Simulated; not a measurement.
Reaction (substitution at a C–O bond): `C[O][W]([NH2])(=[O])=[S]` + `NB(F)[SiH2]Cl` → `CNB(F)[SiH2]Cl` + `[NH2][W](=[O])([OH])=[S]`

Gas-phase electronic energies from the program, PBE0-D4/def2-TZVP geometries. CCSD(T)/CBS adds triple-zeta CCSD(T) − MP2 to the extrapolated MP2 energy (def2 sets, frozen cores). DFT in def2-TZVPP. def2 core potentials past Kr. For W outer-core shells are correlated without core-valence functions, which leaves a few kJ/mol of doubt a bond. One conformer a species, not always the lowest.

`C[O][W]([NH2])(=[O])=[S]`:

Cartesian coordinates in Å:
```
C 1.254 -1.283 1.062
O -0.014 -0.768 0.733
W -0.864 0.068 -0.693
N -0.919 1.984 -0.437
O -2.472 -0.484 -0.762
S 0.221 -0.352 -2.493
H 1.810 -1.543 0.157
H 1.817 -0.538 1.631
H 1.120 -2.175 1.679
H -1.739 2.469 -0.105
H -0.214 2.623 -0.771
```

`NB(F)[SiH2]Cl`:

Cartesian coordinates in Å:
```
N -0.784 -0.589 1.291
B -0.204 0.501 0.661
F -0.213 1.696 1.273
Si 0.655 0.315 -1.166
Cl 0.449 -1.664 -1.760
H -0.799 -1.501 0.868
H -1.218 -0.534 2.199
H 0.006 1.154 -2.206
H 2.108 0.622 -1.162
```

`CNB(F)[SiH2]Cl`:

```xyz
12

C    -1.760   -0.827    0.876
N    -0.667   -0.391    0.034
B     0.426    0.366    0.421
F     0.542    0.769    1.699
Si    1.851    0.868   -0.926
Cl    1.287    0.058   -2.757
H    -1.601   -0.464    1.890
H    -2.716   -0.436    0.517
H    -1.824   -1.918    0.907
H    -0.723   -0.676   -0.931
H     3.193    0.317   -0.605
H     1.992    2.333   -1.126
```

`[NH2][W](=[O])([OH])=[S]`:

```xyz
8

N    -1.088    0.397   -0.870
W     0.515   -0.220    0.007
O     1.725    0.931   -0.305
O     0.242   -0.369    1.867
S     1.023   -2.142   -0.789
H    -1.787   -0.212   -1.267
H    -1.225    1.358   -1.146
H     0.596    0.256    2.503
```

```csv
level,ΔE (kcal/mol)
PBE0,-3.6
SCS-MP2/def2-TZVPP,-2.4
```

(1) What does CCSD(T)/CBS give? (Best estimate.)

Largest T1 diagnostic among the species: 0.022, so the coupled-cluster value is less sure than usual.

Results:

(1) The program gave: -3.3 kcal/mol. The listed levels differ from it by -0.3, 0.9 kcal/mol.

In def2-TZVPP, CCSD(T) changes the Hartree–Fock value by −1.3 kcal/mol (the triples alone add +0.1 kcal/mol) and MP2 changes it by −1.3 kcal/mol.

CCSD(T)/CBS has its own doubt, a few kJ/mol and more with outer-core shells, so smaller differences from it don't rank the levels.

Wall times of runs on species here (8 to 12 atoms): PBE0-D4/def2-TZVPP single point (4 runs), 2.8 to 3.2 s each on 2 to 4 threads, plus one NVIDIA H100 GPU for 2 of the runs; PBE0-D4/def2-TZVP relaxation (4 runs), 15 s to 2.2 min each on 2 to 4 threads, plus one NVIDIA H100 GPU for 2 of the runs; CCSD(T)/def2-TZVPP single point (4 runs), 8 s to 3.6 min each on 2 to 4 threads, plus one NVIDIA H100 GPU for 2 of the runs; PBE0-D4/def2-TZVP vibrational analysis (2 runs), 77 s to 1.7 min each on 2 to 4 threads, plus one NVIDIA H100 GPU for one of the runs. They ran on various AMD EPYC and Arm Neoverse processors. The hosts and some GPUs were shared, and the program was a development build.
